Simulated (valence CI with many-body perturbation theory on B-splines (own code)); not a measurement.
E1 transitions of Rg⁹⁸⁺

Level of theory: valence CI with perturbative core correlation (CI+MBPT): three valence electrons over a frozen Dirac-Fock core [Ne], a basis of 11 s, 11 p, 10 d, 8 f, 5 g, 2 h functions for each j, with the one-electron correlation potential Σ1, the two-electron term Σ2, the three-electron term Σ3, Breit, model QED; selected CI, second order for the rest, scaled by the run's own slope (own B-spline code, finite nucleus).

No measured spectrum was set against this ion. As an estimate, large intervals hold to a few tenths of a per cent, small ones and those within an open d or f shell to about a per cent. The start configuration was taken from a lighter ion of the sequence.

Lines 151 to 200 of 570 in falling wavelength, among levels below 91232 × 10³ cm⁻¹, chosen from the strongest by gf and those to the six lowest levels. Wavelengths and rates use the calculated energies. Electric multipoles are in the length gauge, E1 and E2 with the static RPA response of the core. Weak lines are less certain than strong ones. Lines between different terms over intervals too small for the method are left out, as are lines whose strength nearly cancels. The highest levels of a list are the least certain.

Levels are named by their leading jj configuration (3d3/2^4 stands for four electrons in 3d with j = 3/2), which in mixed levels can hold well under half, so a name can repeat and another be missing. Letters in brackets count levels of one name in rising energy.

| λ vac (Å) | Upper | Lower | A (s⁻¹) | S (a.u.) |
| --- | --- | --- | --- | --- |
| 9.745 | (3s 3p1/2 4f5/2) J=3/2 | (3p1/2^2 4p1/2) J=1/2 | 4.22e+12 | 7.72e-03 |
| 9.689 | (3p1/2^2 4p3/2) J=3/2 | (3p1/2^2 4s) J=1/2 | 2.17e+13 | 3.90e-02 |
| 9.682 | (3s 3p1/2 4d3/2) J=3/2 [b] | (3s 3p1/2 4p1/2) J=1/2 [b] | 1.41e+13 | 2.52e-02 |
| 9.676 | (3s 3p1/2 4p3/2) J=3/2 [b] | (3s 3p1/2 4s) J=1/2 [b] | 1.58e+13 | 2.83e-02 |
| 9.667 | (3s 3p1/2 4d3/2) J=1/2 | (3s 3p1/2 4p1/2) J=1/2 [b] | 2.21e+13 | 1.97e-02 |
| 9.659 | (3s 3p1/2 4p3/2) J=1/2 | (3s 3p1/2 4s) J=1/2 [b] | 2.41e+13 | 2.14e-02 |
| 9.564 | (3s 3p1/2 4p3/2) J=5/2 | (3s 3p1/2 4s) J=3/2 | 2.79e+13 | 7.22e-02 |
| 9.549 | (3s 3p1/2 4p3/2) J=3/2 [a] | (3s 3p1/2 4s) J=1/2 [a] | 2.83e+13 | 4.87e-02 |
| 9.548 | (3s^2 4d3/2) J=3/2 | (3s^2 4p1/2) J=1/2 | 2.71e+13 | 4.66e-02 |
| 9.537 | (3s^2 4p3/2) J=3/2 | (3s^2 4s) J=1/2 | 3.00e+13 | 5.13e-02 |
| 9.511 | (3s 3p1/2 4d3/2) J=5/2 | (3s 3p1/2 4p1/2) J=3/2 | 2.03e+13 | 5.17e-02 |
| 9.501 | (3s 3p1/2 4p3/2) J=3/2 [b] | (3s 3p1/2 4s) J=3/2 | 1.36e+13 | 2.31e-02 |
| 9.480 | (3s 3p1/2 4d3/2) J=3/2 [a] | (3s 3p1/2 4p1/2) J=1/2 [a] | 2.63e+13 | 4.42e-02 |
| 9.440 | (3s 3p1/2 4d3/2) J=3/2 [b] | (3s 3p1/2 4p1/2) J=3/2 | 1.29e+13 | 2.15e-02 |
| 9.438 | (3p1/2^2 4d3/2) J=3/2 | (3p1/2^2 4p1/2) J=1/2 | 2.36e+13 | 3.91e-02 |
| 9.345 | (3s^2 4f5/2) J=5/2 | (3s 3p1/2 4p1/2) J=3/2 | 7.03e+12 | 1.70e-02 |
| 9.317 | (3s 3p1/2 4d5/2) J=3/2 | (3p1/2^2 4s) J=1/2 | 7.31e+12 | 1.17e-02 |
| 4.862 | (3s^2 3p3/2) J=3/2 | (3s 3p1/2^2) J=1/2 | 8.37e+10 | 1.90e-05 |
| 3.967 | (3p3/2 3d3/2 3d5/2) J=9/2 [a] | (3s 3d3/2 3d5/2) J=7/2 [b] | 9.66e+12 | 2.97e-03 |
| 3.963 | (3p3/2^2 3d5/2) J=7/2 | (3s 3p3/2 3d5/2) J=5/2 [b] | 3.77e+13 | 9.26e-03 |
| 3.954 | (3p3/2 3d3/2 3d5/2) J=7/2 [a] | (3s 3d3/2 3d5/2) J=7/2 [b] | 1.44e+13 | 3.51e-03 |
| 3.944 | (3p3/2 3d3/2 3d5/2) J=3/2 [a] | (3s 3d3/2 3d5/2) J=3/2 [b] | 2.53e+13 | 3.06e-03 |
| 3.944 | (3s 3p1/2 3p3/2) J=3/2 [a] | (3s^2 3p1/2) J=1/2 | 1.24e+12 | 1.50e-04 |
| 3.943 | (3p3/2 3d3/2 3d5/2) J=5/2 [b] | (3s 3d3/2 3d5/2) J=3/2 [b] | 1.63e+13 | 2.95e-03 |
| 3.942 | (3p3/2^2 3d3/2) J=1/2 | (3s 3p3/2 3d3/2) J=1/2 [b] | 6.65e+13 | 4.02e-03 |
| 3.942 | (3s 3p3/2 3d3/2) J=5/2 [b] | (3s^2 3d3/2) J=3/2 | 1.26e+13 | 2.28e-03 |
| 3.939 | (3p3/2 3d5/2^2) J=5/2 [a] | (3s 3d5/2^2) J=3/2 | 4.17e+13 | 7.54e-03 |
| 3.932 | (3s 3p3/2 3d5/2) J=5/2 [a] | (3s^2 3d5/2) J=5/2 | 2.21e+13 | 3.99e-03 |
| 3.932 | (3p3/2^2 3d5/2) J=1/2 | (3s 3p3/2 3d5/2) J=3/2 [b] | 6.40e+13 | 3.84e-03 |
| 3.927 | (3p3/2 3d3/2 3d5/2) J=5/2 [a] | (3s 3d3/2 3d5/2) J=5/2 [b] | 5.56e+13 | 9.97e-03 |
| 3.927 | (3p3/2 3d5/2^2) J=5/2 [a] | (3s 3d5/2^2) J=7/2 | 3.65e+13 | 6.54e-03 |
| 3.924 | (3p3/2^2 3d3/2) J=7/2 | (3s 3p3/2 3d3/2) J=5/2 [c] | 2.22e+14 | 5.30e-02 |
| 3.923 | (3p3/2 3d5/2^2) J=7/2 [a] | (3s 3d5/2^2) J=7/2 | 2.45e+13 | 5.84e-03 |
| 3.923 | (3p3/2 3d3/2 3d5/2) J=9/2 [a] | (3s 3d3/2 3d5/2) J=7/2 [a] | 5.51e+13 | 1.64e-02 |
| 3.921 | (3p3/2^2 3d5/2) J=7/2 | (3s 3p3/2 3d5/2) J=7/2 [b] | 3.49e+13 | 8.31e-03 |
| 3.921 | (3p3/2^2 3d5/2) J=9/2 | (3s 3p3/2 3d5/2) J=7/2 [b] | 1.32e+14 | 3.93e-02 |
| 3.920 | (3p1/2 3p3/2^2) J=3/2 | (3s 3p1/2 3p3/2) J=1/2 | 5.53e+13 | 6.58e-03 |
| 3.920 | (3s 3p3/2^2) J=5/2 | (3s^2 3p3/2) J=3/2 | 4.29e+13 | 7.65e-03 |
| 3.918 | (3p3/2^2 3d3/2) J=3/2 [a] | (3s 3p3/2 3d3/2) J=3/2 [b] | 3.22e+13 | 3.82e-03 |
| 3.917 | (3p3/2 3d5/2^2) J=9/2 | (3s 3d5/2^2) J=7/2 | 4.75e+13 | 1.41e-02 |
| 3.917 | (3p3/2 3d3/2^2) J=7/2 | (3s 3d3/2^2) J=5/2 | 2.26e+14 | 5.37e-02 |
| 3.916 | (3p3/2 3d3/2 3d5/2) J=7/2 [b] | (3s 3d3/2 3d5/2) J=5/2 [b] | 8.57e+13 | 2.03e-02 |
| 3.916 | (3p3/2 3d3/2 3d5/2) J=11/2 | (3s 3d3/2 3d5/2) J=9/2 | 1.95e+14 | 6.94e-02 |
| 3.916 | (3p3/2 3d3/2 3d5/2) J=7/2 [b] | (3s 3d3/2 3d5/2) J=7/2 [b] | 6.04e+13 | 1.43e-02 |
| 3.916 | (3p3/2 3d3/2^2) J=5/2 | (3s 3d3/2^2) J=5/2 | 2.32e+13 | 4.12e-03 |
| 3.915 | (3s 3p1/2 3d3/2) J=3/2 [a] | (3s 3p1/2^2) J=1/2 | 1.85e+11 | 2.20e-05 |
| 3.915 | (3p1/2 3p3/2 3d5/2) J=3/2 [a] | (3s 3p1/2 3d5/2) J=3/2 | 4.58e+13 | 5.42e-03 |
| 3.913 | (3p1/2 3p3/2 3d3/2) J=5/2 [b] | (3s 3p1/2 3d3/2) J=3/2 [b] | 6.14e+13 | 1.09e-02 |
| 3.910 | (3p1/2 3p3/2 3d5/2) J=7/2 [a] | (3s 3p1/2 3d5/2) J=7/2 | 1.03e+13 | 2.42e-03 |
| 3.910 | (3s 3p3/2 3d3/2) J=5/2 [a] | (3s 3p1/2 3p3/2) J=3/2 [b] | 2.58e+13 | 4.57e-03 |

Time and hardware: the calculation behind this took 76 s on one thread of Arm Neoverse V1. The host was shared with other jobs.
